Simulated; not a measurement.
Values are calculated unless marked as measured or tabulated.
Species: Ra XLVI. Configuration: [Kr] 4d7. Level of theory: non-relativistic Kohn-Sham, LB94 model potential, spin-polarised, spherical densities, point nucleus; open shells are filled with parallel spins first (spin-orbit coupling, left out, can overturn this in heavy ions); relativity is left out, which matters for an element this heavy (a radial shooting solver on a logarithmic mesh with Libxc functionals).

Unscreened Slater integrals over Kohn-Sham orbitals (eV). They are taken over the spin-up orbitals.

| integral | value |
|---|---|
| F0(4d,4d) | 72.111 |
| F2(4d,4d) | 36.839 |
| F4(4d,4d) | 25.118 |
| F0(4d,4p) | 70.615 |
| F2(4d,4p) | 36.167 |
| G1(4d,4p) | 43.784 |
| G3(4d,4p) | 28.372 |
| F0(4d,4s) | 70.130 |
| G2(4d,4s) | 33.329 |
| F0(4p,4p) | 69.463 |
| F2(4p,4p) | 36.346 |
| F0(4p,4s) | 69.017 |
| G1(4p,4s) | 46.484 |
| F0(4s,4s) | 68.628 |

Derived for the open shells (J is the average intra-shell exchange parameter used in DFT+U). 4d: Racah B = F2/49 - 5 F4/441 = 0.4670 eV, C = 35 F4/441 = 1.994 eV, C/B = 4.27, F4/F2 = 0.682, J = (F2 + F4)/14 = 4.426 eV.

Time and hardware: the run behind this took 0.22 s on one thread (processor not recorded).
